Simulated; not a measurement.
Exchange energies: the exact (Fock) value of the Kohn-Sham orbitals and density-functional approximations, as 100 (|E| - |E exact|)/|E exact|, negative where the magnitude is too small. Species: Ba8+ [Kr] 4d10 5s2; Rn [Rn]; As4+ [Ar] 3d10 4s1; I2+ [Kr] 4d10 5s2 5p3; Fr4+ [Hg] 6p3. Method: non-relativistic Kohn-Sham, LDA (Slater exchange, Perdew-Wang correlation), spin-polarised, spherical densities, point nucleus; computed with a radial shooting solver on a logarithmic mesh with Libxc functionals. Every spin shell is full or empty, so the densities are truly spherical. Functionals are evaluated on that one density, not self-consistently.

functional           Ba8+        Rn      As4+       I2+      Fr4+
exact (hartree)  -185.982  -387.267  -80.1222  -173.296  -393.176
LDA                 -4.69     -3.71     -5.69     -4.75     -3.70
B88                 +0.04     +0.03     +0.17     +0.02     +0.03
PBE                 -0.41     -0.37     -0.33     -0.43     -0.37
PBEsol              -2.19     -1.78     -2.52     -2.23     -1.77
revPBE              -0.27     -0.30     -0.11     -0.30     -0.29
PW86                -0.22     -0.45     +0.17     -0.22     -0.45
WC                  -0.82     -0.64     -0.93     -0.84     -0.64
AM05                -4.37     -3.53     -5.17     -4.43     -3.52
SOGGA               -2.20     -1.79     -2.54     -2.24     -1.78
B86b                0.00     -0.04     +0.17     -0.01     -0.04
G96                 +0.38     +0.43     +0.42     +0.35     +0.44
APBE                +0.30     +0.20     +0.54     +0.29     +0.19
revTPSS             -0.92     -0.93     -0.69     -0.93     -0.93
MVS                 +0.06     +0.04     +0.08     +0.06     +0.04

Time and hardware: 5 timed runs behind this took 0.25 to 0.47 s of wall time each (median 0.35 s), on one thread (processor not recorded).
